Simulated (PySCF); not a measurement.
# Steps of a relaxation of [RaH3(H2O)]−

[RaH3(H2O)]− (singlet). PySCF 2.14.0, RKS PBE0, Ra CRENBL with ECP78, H def2-SVP, O def2-SVP; non-relativistic Hamiltonian with scalar-relativistic core potentials where named; density fitting; no spin-orbit coupling. Origin of the start: template. Columns: position (Å) and force (eV/Å). Energies are counted from the last step; some of the 33 steps are shown. Forces carry noise of the integration grid, about 0.01 to 0.03 eV/Å.

Run from Python with OMP_NUM_THREADS=2. Where DIIS fails, smearing, a level shift and second-order steps follow.
It took 58 s on 2 threads of Intel(R) Xeon(R) Platinum 8488C (Sapphire Rapids), on a shared host, from the converged density of the start.

```xyz
7
step 0  E = 0.644 eV
Ra    0.1158   -0.1158    0.1158     0.39   -0.38    0.38
H     1.5996    1.3680    1.5996    -0.09    0.11   -0.07
H    -1.3680   -1.5996    1.5996    -0.10    0.07   -0.07
H     1.5996   -1.5996   -1.3680    -0.09    0.07   -0.11
O    -1.5181    1.5181   -1.5181    -0.35    0.34   -0.34
H    -1.8587    2.4032   -1.3143     0.12   -0.28   -0.06
H    -1.8587    1.3143   -2.4032     0.12    0.06    0.28
```

```xyz
7
step 11  E = 0.389 eV
Ra    0.2307   -0.3858    0.3858     0.07   -0.03    0.03
H     0.9357    1.9771    1.1880     0.00    0.05   -0.01
H    -1.6040   -1.6296    1.6296    -0.03   -0.08    0.08
H     0.9357   -1.1880   -1.9771     0.00    0.01   -0.05
O    -1.3058    1.2305   -1.2305    -0.27    0.47   -0.47
H    -1.2403    2.1915   -1.0926     0.11   -0.43    0.00
H    -1.2403    1.0926   -2.1915     0.11    0.00    0.43
```

```xyz
7
step 21  E = 0.029 eV
Ra   -0.0093   -0.4202    0.4202    -0.21    0.02   -0.02
H     0.4036    2.1131    0.6879     0.02    0.01   -0.02
H    -1.4771   -1.9670    1.9670     0.12    0.07   -0.07
H     0.4036   -0.6879   -2.1131     0.02    0.02   -0.01
O    -1.2670    1.3616   -1.3616     0.24    0.09   -0.09
H    -0.6710    1.9956   -0.8932    -0.09   -0.13    0.06
H    -0.6710    0.8932   -1.9956    -0.09   -0.06    0.13
```

**Question.** Where does the relaxation end?

**Answer.** It converges at step 32 in Cs:
```xyz
7
step 32  E = 0
Ra   -0.2218   -0.4081    0.4081
H     0.3500    2.0936    0.6733
H    -1.3497   -2.0611    2.0611
H     0.3500   -0.6733   -2.0936
O    -1.2079    1.4504   -1.4504
H    -0.6044    1.9979   -0.8889
H    -0.6044    0.8889   -1.9979
```

**Question.** How did the contacts change?

**Answer.** 
```json
{"contact": "Ra1–H2 (H)", "start (Å)": "2.570", "end (Å)": "2.580"}
{"contact": "Ra1–H3 (H)", "start (Å)": "2.570", "end (Å)": "2.596"}
{"contact": "Ra1–H4 (H)", "start (Å)": "2.570", "end (Å)": "2.580"}
{"contact": "Ra1–O5 (H2O)", "start (Å)": "2.830", "end (Å)": "2.807"}
{"contact": "Ra1–H6 (H2O)", "start (Å)": "3.506", "end (Å)": "2.760"}
```
